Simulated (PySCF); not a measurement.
Excited states between 380 and 750 nm. Vertical TDDFT excitations of isolated species (PySCF; the level stands beside each; core orbitals frozen in the response), one conformer each, no solvent. Atoms past krypton carry core potentials; spin–orbit coupling is left out.

1. `C=C1C=CC=C1C(C)=O`
2. `[Br][Ge][Br]`
3. `FB1SCCS1`
4. `[F][Ti]([F])([F])[Br]`
5. `BC#CC=C`
6. `C[Te](C)(Cl)Cl`
7. `s1cccc1CC`
8. `CCC(C)=S`
9. `Cl[C@H](F)Br`

Q: For which of them does the calculation put a singlet between 380 and 750 nm?

A: 8.

1. (wB97X-D/def2-SVPD on a GFN2-xTB geometry) 357 nm (f 0.059); 347 nm (f 0.000); 250 nm (f 0.223); 231 nm (f 0.000); 207 nm (f 0.292). No computed singlet lies in the visible range (380 to 750 nm); the lowest, at 357 nm, stands 0.21 eV above its violet end (3.26 eV); a Tamm–Dancoff triplet lies at 552 nm, without intensity as long as spin–orbit coupling is left out.
2. (B3LYP/def2-SVPD on a PBE0-D3(BJ)/def2-SVP geometry) 370 nm (f 0.007); 357 nm (f 0.000); 290 nm (f 0.041); 259 nm (f 0.007); 248 nm (f 0.005). No computed singlet lies in the visible range (380 to 750 nm); the lowest, at 370 nm, stands 0.09 eV above its violet end (3.26 eV); a Tamm–Dancoff triplet lies at 487 nm, without intensity as long as spin–orbit coupling is left out.
3. (B3LYP/def2-SVPD on a PBE0-D3(BJ)/def2-SVP geometry) 233 nm (f 0.001); 221 nm (f 0.108); 202 nm (f 0.006); 199 nm (f 0.003); 188 nm (f 0.002).
4. (B3LYP/def2-SVPD on a PBE0-D3(BJ)/def2-SVP geometry) 300 nm (f 0.000); 294 nm (f 0.001 summed over 2 states); 266 nm (f 0.036); 257 nm (f 0.002 summed over 2 states); 237 nm (f 0.002 summed over 2 states).
5. (B3LYP/def2-SVPD on a PBE0-D3(BJ)/def2-SVP geometry) 374 nm (f 0.000); 277 nm (f 0.369); 217 nm (f 0.002); 208 nm (f 0.000); 203 nm (f 0.038). No computed singlet lies in the visible range (380 to 750 nm); the lowest, at 374 nm, stands 0.06 eV above its violet end (3.26 eV); a Tamm–Dancoff triplet lies at 443 nm, without intensity as long as spin–orbit coupling is left out.
6. (B3LYP/def2-SVPD on a PBE0-D3(BJ)/def2-SVP geometry) 244 nm (f 0.035); 240 nm (f 0.014); 234 nm (f 0.000); 227 nm (f 0.005); 227 nm (f 0.009).
7. (CAM-B3LYP/def2-SVPD on a PBE0-D3(BJ)/def2-SVP geometry) 222 nm (f 0.130); 211 nm (f 0.084); 203 nm (f 0.002); 195 nm (f 0.001); 192 nm (f 0.001).
8. (CAM-B3LYP/def2-SVPD on a PBE0-D3(BJ)/def2-SVP geometry) 487 nm (f 0.000); 215 nm (f 0.289); 204 nm (f 0.074); 196 nm (f 0.001); 188 nm (f 0.009). S1 lies in the visible range (380 to 750 nm), at 487 nm, dark in the vertical dipole picture (f under 0.0005); light of that wavelength is green-blue to blue-green, and its complementary colour is orange to red; a Tamm–Dancoff triplet lies at 592 nm, without intensity as long as spin–orbit coupling is left out.
9. (CAM-B3LYP/def2-SVPD on a PBE0-D3(BJ)/def2-SVP geometry) 209 nm (f 0.005); 205 nm (f 0.001); 174 nm (f 0.034); 166 nm (f 0.007); 156 nm (f 0.019).

Wall times: TDDFT B3LYP/def2-SVPD (5 runs, 3 to 11 atoms), 38 to 80 s each; TDDFT wB97X-D/def2-SVPD (17 atoms), 56 s; TDDFT CAM-B3LYP/def2-SVPD (3 runs, 5 to 15 atoms), 61 s to 1.9 min each. They ran on one thread of AMD EPYC or Intel Xeon Platinum 8259CL (where recorded). This isn't a like-for-like benchmark. Some hosts were shared, so the times are rough.
